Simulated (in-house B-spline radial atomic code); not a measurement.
Ionisation energies with and without relativity, with size and susceptibility from the Dirac run. Dirac energy differences include first-order Breit, QED and recoil terms. NIST's values go from ground level to ground level; the uncertainty of those that are theory runs from under 0.1 % in few-electron ions to several per cent in heavy many-electron ones. Computed with an all-electron radial atomic-structure program (B-spline basis): non-relativistic Hartree-Fock and Dirac-Hartree-Fock, averages of the configuration (point nuclei without relativity, finite nuclei with it).

For ions that NIST doesn't list, the configuration is carried over from the isoelectronic series.

Some pairs differ by more than the removed electron.

```
ion           configuration     configuration after  ionisation non-relativistic (eV)  ionisation Dirac Breit and QED (eV)  tabulated value (eV)    tabulated kind  radius at density 0.001 (bohr)  diamagnetic susceptibility (10⁻⁶ cm³/mol)
Li+                     1s2                     1s1                             74.46                                74.45               75.6401  tabulated theory                           1.823                                   -0.70522
 B+                [He] 2s2                [He] 2s1                             23.44                                23.45              25.15483          measured                           3.351                                     -6.282
Ar+            [Ne] 3s2 3p5            [Ne] 3s2 3p4                                 ?                                    ?                     ?          measured                               ?                                          ?
Cu+               [Ar] 3d10                [Ar] 3d9                             17.52                                17.33              20.29239          measured                           3.166                                     -14.73
Kr+       [Ar] 3d10 4s2 4p5       [Ar] 3d10 4s2 4p4                                 ?                                    ?                     ?          measured                               ?                                          ?
Tc+            [Kr] 4d5 5s1                [Kr] 4d5                             13.08                                13.51                 15.26    semi-empirical                           4.252                                    -34.398
Tm+           [Xe] 4f13 6s1               [Xe] 4f13                             10.43                                11.14                12.065    semi-empirical                           4.418                                    -41.566
Os+       [Xe] 4f14 5d6 6s1           [Xe] 4f14 5d6                             13.29                                15.16                    17    semi-empirical                           4.186                                    -42.023
Hg+      [Xe] 4f14 5d10 6s1          [Xe] 4f14 5d10                             14.45                                17.09              18.75688          measured                            3.91                                    -39.802
Cm+            [Rn] 5f7 7s2                [Rn] 5f8                                 -                                10.53                  12.4    semi-empirical                           4.918                                     -63.96
Ts+  [Rn] 5f14 6d10 7s2 7p4  [Rn] 5f14 6d10 7s2 7p3                                 ?                                    ?                     -                 -                               ?                                          ?
Og+  [Rn] 5f14 6d10 7s2 7p5  [Rn] 5f14 6d10 7s2 7p4                             17.75                                19.44                     -                 -                           4.524                                    -67.097
```

(1) Fill in the row of Ar+.

(2) Fill in the row of Kr+.

(3) Fill in the row of Ts+.

## Answers

(1) ionisation non-relativistic (eV): 27.42; ionisation Dirac Breit and QED (eV): 27.40; tabulated value (eV): 27.62967; radius at density 0.001 (bohr): 3.427; diamagnetic susceptibility (10⁻⁶ cm³/mol): -15.935.

(2) ionisation non-relativistic (eV): 24.14; ionisation Dirac Breit and QED (eV): 24.15; tabulated value (eV): 24.35984; radius at density 0.001 (bohr): 3.73; diamagnetic susceptibility (10⁻⁶ cm³/mol): -25.059.

(3) ionisation non-relativistic (eV): 16.34; ionisation Dirac Breit and QED (eV): 17.77; radius at density 0.001 (bohr): 4.545; diamagnetic susceptibility (10⁻⁶ cm³/mol): -66.042.

Timing: 47 timed runs behind this took 0.01 to 3 s of wall time each (median 0.18 s), on one thread (processor not recorded).
